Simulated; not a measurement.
[FeCp(C6H5CCH)]+ (C13H11Fe⁺) was relaxed with r2SCAN-D4 (def2-SVP) in these states: charge +1 singlet, charge +1 triplet, charge +2 doublet. The geometries follow in no particular order.

A:

Cartesian coordinates in Å:
```
Fe -0.459 -0.140 -0.098
C -2.637 0.268 -0.490
C -1.782 0.974 -1.379
C -0.957 1.876 -0.608
C -1.237 1.648 0.756
C -2.245 0.609 0.830
H -3.374 -0.487 -0.769
H -1.792 0.904 -2.468
H -0.241 2.590 -1.018
H -0.787 2.156 1.610
H -2.675 0.213 1.751
C 1.837 -0.241 0.295
C 2.814 0.738 0.591
C 3.662 1.575 0.844
C 1.033 -0.819 1.321
C 0.126 -1.882 1.026
C -0.027 -2.339 -0.298
C 0.546 -1.585 -1.342
C 1.454 -0.522 -1.049
H 4.420 2.306 1.069
H 1.178 -0.506 2.358
H -0.413 -2.364 1.846
H -0.708 -3.165 -0.522
H 0.336 -1.832 -2.386
H 1.928 0.024 -1.869
```

B:

```xyz
25

Fe   -0.0546   -0.3504   -0.2353
C     0.3817   -1.3813   -1.9582
C     1.5848   -0.9802   -1.2978
C     1.5750    0.4456   -1.1884
C     0.3666    0.9258   -1.7817
C    -0.3711   -0.2033   -2.2577
H     0.0798   -2.4073   -2.1732
H     2.3606   -1.6469   -0.9187
H     2.3359    1.0590   -0.7031
H     0.0489    1.9685   -1.8300
H    -1.3489   -0.1732   -2.7406
C    -0.2744    0.8815    1.4430
C     0.2363    2.1868    1.6888
C     0.6629    3.3012    1.9225
C    -1.5303    0.7031    0.7789
C    -1.9974   -0.5946    0.4627
C    -1.2201   -1.7346    0.7895
C     0.0259   -1.5714    1.4461
C     0.5009   -0.2778    1.7662
H     1.0342    4.2888    2.1401
H    -2.0879    1.5851    0.4552
H    -2.9220   -0.7100   -0.1086
H    -1.5460   -2.7284    0.4730
H     0.6627   -2.4402    1.6317
H     1.4967   -0.1457    2.1957
```

C:

Cartesian coordinates in Å:
```
Fe 0.388 0.228 0.051
C 2.313 1.047 -0.396
C 1.389 1.361 -1.435
C 0.875 0.133 -1.957
C 1.486 -0.947 -1.231
C 2.372 -0.374 -0.262
H 2.849 1.771 0.225
H 1.105 2.366 -1.759
H 0.145 0.036 -2.765
H 1.313 -2.014 -1.392
H 2.981 -0.926 0.459
C -1.657 -0.658 0.320
C -2.436 -1.517 -0.476
C -3.150 -2.261 -1.131
C -0.697 -1.178 1.252
C 0.030 -0.306 2.103
C -0.134 1.096 2.002
C -0.963 1.627 0.987
C -1.692 0.765 0.128
H -3.790 -2.920 -1.705
H -0.560 -2.261 1.331
H 0.734 -0.727 2.828
H 0.447 1.765 2.645
H -1.028 2.711 0.841
H -2.322 1.183 -0.662
```

Problem. Judge from the bond lengths which geometry belongs to which state (an estimate).

Solution. A is the charge +1 triplet (Fe1–C12 2.332 Å, Fe1–C2 2.250 Å, Fe1–C17 2.250 Å); B is the charge +1 singlet (Fe1–C12 2.094 Å, Fe1–C2 2.055 Å, Fe1–C17 2.080 Å); C is the charge +2 doublet (Fe1–C12 2.245 Å, Fe1–C2 2.139 Å, Fe1–C17 2.198 Å).

The restricted singlet is unstable towards broken spin symmetry in Hartree–Fock (as tested in another run); at r2SCAN-D4/def2-SVP this wasn't settled. At PBE0-D4/def2-TZVP a singlet lies 0.95 eV below the charge +1 triplet.

Run times: 3 timed runs behind this (r2SCAN-D4/def2-SVP relaxation; inputs of 25 atoms) took 25 to 49 s of wall time each, on one NVIDIA H100 GPU, with 2 threads of AMD EPYC 7R13. Launch command: `dft run in.yaml --threads 2 --pin off --events-out ev --progress --plain --max-ram 32768MiB --backend cuda --devices 0, --max-vram 18GiB`. The hosts and some GPUs were shared with other jobs. The program was a development build.
